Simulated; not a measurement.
The numbers below are computed, except where a source is named.
The californium ion Cf83+, 15 electrons, occupied as [Ne] 3s2 3p3 (the NIST ground configuration).

Code: a radial shooting solver on a logarithmic mesh with Libxc functionals. Model: Dirac Kohn-Sham, relativistic LDA (MacDonald-Vosko exchange, VWN5 correlation), spin-unpolarised, spherical densities, finite nucleus; open shells fill j = l - 1/2 first; Fermi nuclear charge, rms radius 5.84 fm (estimated from 0.836 A^(1/3) + 0.57 fm).

Energy parts (hartree):
total: -23504.1748
kinetic: 31728.1808
electron-nucleus: -56853.6794
Hartree: 1774.5907
exchange-correlation: -153.2669

Orbitals (lengths in bohr, moments of r in powers of bohr; <r^-3> diverges for s and p1/2; r(max) is where P^2 peaks; r(90%) holds 90 % of the orbital's charge):
orbital,occ.,eigenvalue (hartree),<r^4>,r(90%),<r^-3>,r(max),small-component weight
1s1/2,2,-5224.402,1.417e-07,0.0232,-,0.007261,1.47e-01
2s1/2,2,-1231.638,0.00001774,0.0809,-,0.04402,3.56e-02
2p1/2,2,-1205.093,9.851e-06,0.0696,-,0.03077,3.57e-02
2p3/2,4,-1010.918,0.00002025,0.0836,45190,0.04032,2.96e-02
3s1/2,2,-493.9549,0.0004983,0.185,-,0.1202,1.40e-02
3p1/2,2,-484.2253,0.0004013,0.176,-,0.1102,1.39e-02
3p3/2,1,-431.0635,0.0006418,0.198,13720,0.1269,1.23e-02
3d3/2,0,-419.3788,0.0003598,0.172,2533,0.09533,1.20e-02
3d5/2,0,-408.1039,0.0004108,0.178,1881,0.09967,1.16e-02
4s1/2,0,-261.3117,0.005657,0.337,-,0.2408,7.30e-03

The highest occupied level is 3p3/2 at -11729.8 eV. The density falls to 0.001 e/bohr^3 at r = 0.41 bohr.

The calculation behind this needed 0.06 s of wall time on one thread (processor not recorded).
